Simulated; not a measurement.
Calculated with an electronic-structure code (gas phase, PBE0-D4/def2-TZVP geometries, no zero-point term in ΔE). CBS: MP2 limit from def2 TZ/QZ plus the TZ coupled-cluster correction, frozen cores. This one scheme is used for every species. Functionals use def2-TZVPP. One conformer a species, not always the lowest.

Reaction (ligand exchange at the Al–O bond): `N=C[O][AlH2]` + `C=C[SiH2]S` → `C=C[SiH2][S][AlH2]` + `N=CO`

CCSD(T)/CBS gives -6.7 kJ/mol.

**Question.** Another level gave +9.1 kJ/mol. Which?
A. HF/def2-TZVPP
B. SCS-MP2/def2-TZVPP
C. MP2/def2-TZVPP
D. PBE/def2-TZVPP

**Answer.** A. HF/def2-TZVPP 9.1, PBE -11.6, MP2/def2-TZVPP -7.0, SCS-MP2/def2-TZVPP 0.0 kJ/mol.

Largest T1 diagnostic among the species: 0.015.

The D4 term adds −7.6 kJ/mol with B3LYP and −4.2 kJ/mol with PBE0; it sums over pairs of atoms, weighted by their polarisabilities, and B3LYP, whose exchange is more repulsive, gets the larger term. In def2-TZVPP, CCSD(T) changes the Hartree–Fock value by −12.3 kJ/mol (the triples alone add −3.1 kJ/mol) and MP2 changes it by −16.0 kJ/mol.

B3LYP here is the variant with VWN-RPA as its local correlation; programs differ in this.

CCSD(T)/CBS has its own doubt, a few kJ/mol and more with outer-core shells, so smaller differences from it don't rank the levels.

Wall times of runs on species here (6 to 12 atoms): PBE0-D4/def2-TZVPP single point (4 runs), 0.85 to 4.7 s each on 2 to 4 threads; PBE0-D4/def2-TZVP vibrational analysis (3 runs), 23 s to 3.6 min each on 2 threads. They ran on Arm Neoverse V1 or Arm Neoverse V2. The hosts were shared, and the program was a development build.
